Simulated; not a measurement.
Results of a calculation; reference values are marked as such.
Cm70+, configuration [Ar] 3d8.

Code: a radial shooting solver on a logarithmic mesh with Libxc functionals. Model: scalar-relativistic Kohn-Sham, PBE, spin-polarised, spherical densities, finite nucleus; open shells are filled with parallel spins first (spin-orbit coupling, left out, can overturn this in heavy ions); Fermi nuclear charge, rms radius 5.8153 fm.

Energy parts (hartree):
part                       energy
total                 -26287.2999
kinetic                32272.2645
electron-nucleus      -61680.8940
Hartree                 3438.8000
exchange-correlation    -317.4704

Orbitals (lengths in bohr, moments of r in powers of bohr; r(max) is where P^2 peaks):
orbital	occ.	eigenvalue (hartree)	r(max)	<1/r>
1s up	1	-4914.631	0.007510	132.6
1s down	1	-4914.626	0.007510	132.6
2s up	1	-1080.100	0.04512	31.39
2s down	1	-1079.699	0.04511	31.41
2p up	3	-917.0629	0.03900	25.60
2p down	3	-916.7112	0.03898	25.61
3s up	1	-398.2290	0.1263	11.87
3s down	1	-397.7131	0.1263	11.86
3p up	3	-352.4842	0.1293	10.27
3p down	3	-351.9895	0.1293	10.26
3d up	5	-318.2637	0.1050	9.477
3d down	3	-317.6470	0.1050	9.471
4s up	0	-202.0968	0.2617	5.948
4s down	0	-201.9100	0.2618	5.943
4p up	0	-184.4768	0.2742	5.337
4p down	0	-184.3011	0.2744	5.332

The highest occupied level is 3d down at -8643.6 eV. For comparison, the ionisation energy in NIST's Atomic Spectra Database is 8620 eV (theoretical). In exact Kohn-Sham theory the highest level is minus the ionisation energy, but local and semilocal functionals leave it too shallow, through self-interaction and a potential that decays too fast; potentials with the right tail come closer.

Timing: the run behind this took 0.13 s (wall time) on one thread (processor not recorded).
